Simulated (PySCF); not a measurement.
Geometry:
```csv
atom,x (Å),y (Å),z (Å)
O1,1.366,0.900,-1.763
N2,1.837,0.649,-0.676
O3,3.018,0.656,-0.410
C4,0.893,0.244,0.424
C5,0.384,-1.177,0.131
C6,-0.989,-0.975,-0.497
C7,-1.551,0.199,0.295
C8,-0.352,1.140,0.463
H9,1.506,0.292,1.320
H10,0.286,-1.696,1.088
H11,1.083,-1.751,-0.479
H12,-0.882,-0.704,-1.550
H13,-1.610,-1.871,-0.439
H14,-2.393,0.688,-0.196
H15,-1.900,-0.147,1.273
H16,-0.391,1.720,1.385
H17,-0.307,1.842,-0.370
```

Geometry: PBE0-D3(BJ)/def2-TZVP; GIAO shifts from PySCF 2.14, gas phase, non-relativistic, averaged over equivalent atoms.

At wB97X-D/pcSseg-2 (414 basis functions, 5.1 min wall time (8 min CPU) on 2 threads of an Intel Xeon, shared host):
```json
{"atoms": "O3", "δ (ppm)": "681.5"}
{"atoms": "O1", "δ (ppm)": "635.1"}
{"atoms": "N2", "δ (ppm)": "449.2"}
{"atoms": "C4", "δ (ppm)": "92.9"}
{"atoms": "C5/C8", "δ (ppm)": "37.7"}
{"atoms": "C6/C7", "δ (ppm)": "30.3"}
{"atoms": "H9", "δ (ppm)": "4.86"}
{"atoms": "H11/H17", "δ (ppm)": "2.22"}
{"atoms": "H12/H14", "δ (ppm)": "2.06"}
{"atoms": "H10/H16", "δ (ppm)": "1.94"}
{"atoms": "H13/H15", "δ (ppm)": "1.55"}
```

Referencing at the same level of theory: $^{17}$O (σ = 328.24 ppm) vs H2O; $^{15}$N (σ = 262.16 ppm) against NH3; $^{13}$C (σ = 186.29 ppm), $^{1}$H (σ = 31.63 ppm) against TMS.

**Question.** Estimate the result of repeating the calculation with B97-2/pcSseg-2.

**Answer.** 
```
  atoms  δ at B97-2/pcSseg-2  change
     O3                666.5   -15.0
     O1                621.1   -14.0
     N2                434.3   -14.9
     C4                 91.1    -1.8
  C5/C8                 38.1    +0.4
  C6/C7                 30.8    +0.5
     H9                 4.90   +0.04
H11/H17                 2.27   +0.05
H12/H14                 2.09   +0.03
H10/H16                 1.99   +0.05
H13/H15                 1.59   +0.04
```

Referencing at the same level of theory: H2O for $^{17}$O (σref 327.66); NH3 for $^{15}$N (σref 261.75); $^{13}$C (σref 185.38), $^{1}$H (σref 31.64) against TMS.

The largest change is at O3 (oxygen bonded to N). Cost: 414 basis functions, 3.9 min wall time (6.1 min CPU) on 2 threads of an Intel Xeon, shared host. The order of the carbon signals is the same at both levels.

Unscaled 17O shifts of doubly bonded oxygen tend to come out too high, by tens of ppm or more. Experimental scales use liquid or dissolved standards, which lie at an offset from isolated NH3 (liquid NH3: subtract about 20 ppm) and H2O (liquid H2O: subtract about 36 ppm). Unscaled 15N shifts of sp2 nitrogen come out 20 to 40 ppm too high even then.
